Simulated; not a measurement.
Starting geometry of a relaxation: C3H8ClSi (intended: SMILES [CH2][Si](C)(C)Cl), flat 2D drawing taken as the geometry.

```xyz
13

C     -1.9095     0.9884     0.0000
Si    -0.0272     0.5629     0.0000
C      1.8551     0.1374     0.0000
C     -0.4527    -1.3195     0.0000
Cl     0.3983     2.4452     0.0000
H     -2.2296     2.0184     0.0000
H     -2.7323     0.2916     0.0000
H      2.9133    -0.1018     0.0000
H      2.0945     1.1961     0.0000
H      1.7467    -0.9426     0.0000
H     -0.6922    -2.3791     0.0000
H      0.5689    -1.6860     0.0000
H     -1.5333    -1.2109     0.0000
```
Charge 0, spin multiplicity 2.

Calculation: B3LYP (VWN5)/def2-TZVP, unrestricted.

After 103 energy evaluations the energy has fallen by 216.3 kcal/mol and it ends as a complex of C2H5ClSi + CH3 (closest contact H7···H13 3.0 Å). Against the intended bonding: No longer counted as bonds: Si2–C4 (1.93 → 4.75 Å). The end point (C1): very flat minimum (lowest mode 1 cm⁻¹; its symmetry is not resolved).

Final geometry:
```xyz
13

C     -1.4094     1.5515    -0.2578
Si     0.2355     1.7846     0.0716
C      1.6279     0.5950    -0.2379
C     -0.7891    -2.8522     0.2884
Cl     0.9159     3.5334     0.9103
H     -2.1677     2.2936    -0.0500
H     -1.7500     0.6257    -0.7051
H      2.1665     0.3802     0.6869
H      2.3413     1.0082    -0.9534
H      1.2237    -0.3376    -0.6350
H     -1.1205    -3.1995    -0.6785
H     -0.0155    -3.3892     0.8162
H     -1.2587    -1.9936     0.7443
```

Another start of this set ends 55.2 kcal/mol lower at this level (the intended structure, SMILES [CH2][Si](C)(C)Cl; Cs). At the end point <S²> = 0.75. The run left the plane of its flat start without a push: numerical noise or an electronic solution of lower symmetry broke it. Which piece holds the spin is not read from the run. Distances between the pieces and their soft modes are only loosely converged. Bonds are judged by distance (1.2 times the sum of covalent radii, 1.32 for bridging hydrogen, 1.5 where pieces are held stiffly; atoms across a flat four-ring of two O, N, S or halogen bridges, and doubly bridged s-block atoms, are not joined).
